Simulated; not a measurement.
Polarisabilities and homonuclear dispersion coefficients (atomic units). Calculated with a radial shooting solver on a logarithmic mesh with Libxc functionals: scalar-relativistic Kohn-Sham, LB94 model potential, spin-polarised, spherical densities, finite nucleus; open shells are filled with parallel spins first (spin-orbit coupling, left out, can overturn this in heavy ions); Fermi nuclear charge, rms radius of each element as measured or else 0.836 A^(1/3) + 0.57 fm. Response by self-consistent Sternheimer equations with the Hartree and adiabatic LDA kernel, the relativistic mass of each level held fixed and spin-orbit coupling left out. For heavy and open-shell atoms this level of theory can miss by tens of per cent. "Uncoupled" leaves out the induced potential. Quadrupole and octupole values are given only where no p, d or f shell is open.

[
 {"species": "Sm", "configuration": "[Xe] 4f6 6s2", "alpha1 (bohr^3)": "137.3", "alpha1, uncoupled": "247.5", "C6": "1971", "recommended alpha1": "192 +/- 20"},
 {"species": "Er+", "configuration": "[Xe] 4f12 6s1", "alpha1 (bohr^3)": "47.78", "alpha1, uncoupled": "70.93", "C6": "350.1", "recommended alpha1": "-"},
 {"species": "Es", "configuration": "[Rn] 5f11 7s2", "alpha1 (bohr^3)": "83.33", "alpha1, uncoupled": "147.8", "C6": "1052", "recommended alpha1": "118 +/- 20"},
 {"species": "Rf+", "configuration": "[Rn] 5f14 6d1 7s2", "alpha1 (bohr^3)": "36.58", "alpha1, uncoupled": "64.83", "C6": "364.4", "recommended alpha1": "-"},
 {"species": "F3+", "configuration": "[He] 2s2 2p2", "alpha1 (bohr^3)": "0.9450", "alpha1, uncoupled": "1.381", "C6": "0.8372", "recommended alpha1": "-"},
 {"species": "Es2+", "configuration": "[Rn] 5f11", "alpha1 (bohr^3)": "9.796", "alpha1, uncoupled": "24.00", "C6": "71.15", "recommended alpha1": "-"}
]

Recommended values: Schwerdtfeger and Nagle, table of static dipole polarisabilities (2023 update), measured or computed.

Time and hardware: 6 timed runs behind this took 0.43 to 8 s of wall time each (median 4.1 s), on one thread (processor not recorded).
